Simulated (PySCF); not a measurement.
BO (SMILES [B]=O), doublet, geometry from GFN2-xTB; B3LYP/aug-cc-pVDZ, IEF-PCM(water) in PySCF.

This input is right and runs as meant.

Input for PySCF:
```python
from pyscf import gto, scf, dft, solvent

mol = gto.M(
    atom='''
B    -0.00000000   -0.00000000   -0.72915907
O     0.00000000    0.00000000    0.45572442
''',
    basis='aug-cc-pvdz',
    spin=1,
    verbose=4,
)

mf = dft.UKS(mol)
mf.xc = 'b3lyp'
mf = mf.PCM()
mf.with_solvent.method = 'IEF-PCM'
mf.with_solvent.eps = 78.3553
mf.kernel()
```

It converges to -100.04469 Eh.

Edit:
```diff
 mf.with_solvent.method = 'IEF-PCM'
-mf.with_solvent.eps = 78.3553
+mf.with_solvent.eps = 1.78
 mf.kernel()
```

Problem. What does the program do after this edit?

Solution. The optical dielectric constant of water was typed for the static one. The run ends without an error, but with the wrong result: -100.04119 Eh against -100.04469 Eh for the correct input (2.20 kcal/mol).

Edit:
```diff
 mf = mf.PCM()
-mf.with_solvent.method = 'IEF-PCM'
+mf.with_solvent.method = 'IEFPCM-SMD'
 mf.with_solvent.eps = 78.3553
```

Problem. What does the program do after this edit?

Solution. The model's name is misspelt. The program stops before any SCF cycle: `RuntimeError: Unknown implicit solvent model: IEFPCM-SMD`.
